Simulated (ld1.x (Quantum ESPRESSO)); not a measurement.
Building the RRKJ potential for uranium (U) (PBE, scalar-relativistic).

```
Element                 : U (Z = 92)
Generator               : ld1.x (Quantum ESPRESSO) 7.5
Type                    : norm-conserving RRKJ (Kleinman–Bylander form)
Functional              : PBE
Relativity              : scalar-relativistic
Frozen core             : [Xe] 4f14 5d10
Valence charge          : 14
Reference configuration : 5f3 6s2 6p6 6d1 7s2 7p0
Partial waves           : 6s (bound): rc 2.40 bohr; 6p (bound): rc 3.05 bohr; 6d (bound): rc 4.20 bohr; 5f (bound): rc 1.85 bohr
Local potential         : all-electron potential smoothed inside 4.38 bohr (lloc = -1)
Core correction         : none
rho0                    : 0.01
```

Occupied shells without a wave of their own: 7s. They enter only through the test configuration that unscreens the potential.

Question: Estimate the cutoffs (Ry, on a coarse ladder) from which the occupation-weighted sum of valence levels, in a spherical-Bessel basis at the reference potential, stays within 10 and 1 mRy of its value at 400 Ry.

Answer: 60 Ry and 70 Ry.

Question: What does a ghost test show?

Answer: No extra level below or beside the all-electron valence levels (s, p, d, f tested).

Question: Which valence shell sets the plane-wave cutoff?

Answer: 5f: its level needs 70 Ry to come within 1 mRy, against 25 Ry for 6s.

No test is counted, since the test run did not reproduce the reference configuration.

The calculation behind this needed 3.5 s (wall time) on one thread (processor not recorded).
